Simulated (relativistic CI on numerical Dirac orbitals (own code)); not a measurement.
Level scheme of Og⁴⁸⁺

Computed by Dirac-Coulomb-Breit CI, orbitals from a KLI potential per configuration, model QED (radiative potential, 1s self-energy scaled to tabulated hydrogen-like ionisation energies up to Z = 110 and extrapolated), unscaled Slater integrals (own radial code, finite nucleus).

Configurations in the expansion (outside the closed core [Kr] 4d10 4f14): 5s2.5p6.5d2, 5s2.5p6.5d.5f, 5s2.5p5.5d3, 5s2.5p6.5d.5g, 5s2.5p6.5d.6s, 5s2.5p5.5d2.5f, 5s.5p6.5d3, 5s2.5p6.5f.6s, 5s2.5p5.5d2.5g, 5s2.5p6.5d.6p, 5s2.5p6.5f.5g, 5s.5p6.5d2.5f, 5s2.5p6.5f2, 5s2.5p5.5f3, 5s2.5p6.6s2, 5s2.5p5.5f.6s2. Double excitations out of closed p, d and f shells are left out; levels of such configurations are missing from the list, as are those of other unlisted configurations, and high levels can miss mixing partners. These lack a partner that the ground configuration has and come out too high: 5s2.5p5.5d2.5g, 5s.5p6.5d2.5f.

The lowest level is 5s2.5p6.5d2 3F_2, with 70 % of that term; Hund's rules for 5s2.5p6.5d2 give 3F with J = 2, in agreement.

```
No.  Configuration  Term  J   E (eV)    %  Next component (%)  Lifetime (s)
  1    5s2.5p6.5d2    3F  2    0.000   70               26 1D              
  2    5s2.5p6.5d2    3P  0    8.485   65               34 1S      1.54e-01
  3    5s2.5p6.5d2    3F  3   55.392  100                          6.30e-07
  4    5s2.5p6.5d2    3P  2   59.015   50               27 1D      1.35e-06
  5    5s2.5p6.5d2    3P  1   60.384  100                          1.04e-06
  6    5s2.5p6.5d2    1G  4   60.639   75               24 3F      1.90e-04
  7    5s2.5p6.5d2    3F  4  113.744   75               24 1G      4.85e-07
  8    5s2.5p6.5d2    1D  2  116.761   47               46 3P      4.68e-07
  9    5s2.5p6.5d2    1S  0  125.665   65               34 3P      3.67e-07
 10    5s2.5p5.5d3   3D°  2  188.307   28              17 5F°      4.18e-11
 11    5s2.5p5.5d3   5D°  1  191.048   24              24 3P°      2.57e-11
 12    5s2.5p5.5d3   3P°  0  191.434   50              43 5D°      6.31e-09
 13    5s2.5p5.5d3   3F°  3  193.070   26              18 3G°      8.40e-11
 14    5s2.5p5.5d3   5F°  3  239.225   37              23 3D°      6.18e-11
 15    5s2.5p5.5d3   5S°  2  241.668   25              23 3P°      5.51e-11
 16    5s2.5p5.5d3   5G°  4  242.004   30              23 3F°      1.10e-10
 17    5s2.5p5.5d3   5D°  2  244.381   37              33 3F°      2.61e-11
 18    5s2.5p5.5d3   5D°  1  244.543   41              33 3D°      4.45e-11
 19    5s2.5p5.5d3   5D°  0  245.652   41              38 3P°      3.89e-11
 20    5s2.5p5.5d3   3G°  5  245.725   34              33 3H°      5.00e-11
 21    5s2.5p5.5d3   3F°  4  246.070   29              21 3H°      5.61e-11
 22    5s2.5p5.5d3   3G°  3  246.081   44              21 3F°      4.74e-11
 23    5s2.5p5.5d3   3H°  6  246.241   42              26 3I°      4.68e-03
 24    5s2.5p5.5d3   3G°  4  249.310   33              24 3F°      1.04e-10
 25    5s2.5p5.5d3   3D°  2  249.803   33              24 5D°      5.19e-11
 26    5s2.5p5.5d3   3S°  1  249.823   32              27 3P°      2.59e-11
 27    5s2.5p5.5d3   3G°  3  250.749   27              23 3F°      3.37e-11
 28    5s2.5p5.5d3   1H°  5  253.425   32              31 3G°      1.19e-10
 29    5s2.5p5.5d3   3F°  4  256.453   41              20 3G°      2.08e-10
 30    5s2.5p5.5d3   3P°  2  257.943   32              21 3D°      2.49e-11
```

Energies count from the lowest computed level; ° marks odd parity; lifetimes are radiative, by E1, M1, E2, M2, E3 decay to levels of this space only.

The mean weight of the leading LS term, summed over parents, in these 30 levels is 45 %, and that of the leading jj configuration (from the same eigenvectors) 99 %, so jj coupling describes them better and the LS labels are nominal.

At this charge energies of transitions that change n are usually good to better than 1 %, and those within a shell (Δn = 0) to a few per cent.

LS names give the leading component of a level, which can be under half, so a name can repeat, a term be missing and a line seem to break the LS rules.

Timing: the calculation behind this took 1.3 s of wall time on one thread of Intel Xeon 6975P-C (Granite Rapids). The host was shared, so the time is rough.
